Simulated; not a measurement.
Values are calculated unless marked as measured or tabulated.
Q: Coulomb parameter of the 5d shell of neutral rhenium in the model configuration [Xe] 4f14 5d6 6s1, as a second difference U = [E(n + 0.5) + E(n - 0.5) - 2 E(n)] / (0.5)^2 with all orbitals relaxed. "Bare": the charge of the atom changes with n. "Screened": the 6s shell takes up the change at fixed total charge, which measures U(5d,5d) + U(6s,6s) - 2 U(5d,6s). Level of theory: scalar-relativistic Kohn-Sham, PBE, spin-unpolarised, spherical densities, finite nucleus; Fermi nuclear charge, rms radius 5.3698 fm (a radial shooting solver on a logarithmic mesh with Libxc functionals). Estimate both.

A: U(bare) = 7.811 eV, U(screened by 6s) = 0.641 eV, against the Slater integral F0(5d,5d) = 12.336 eV with frozen orbitals. The step up makes a negative ion, whose loosely bound charge lowers the bare value.

Timing: 5 timed runs behind this took 0.15 to 0.21 s of wall time each (median 0.15 s), on one thread (processor not recorded).
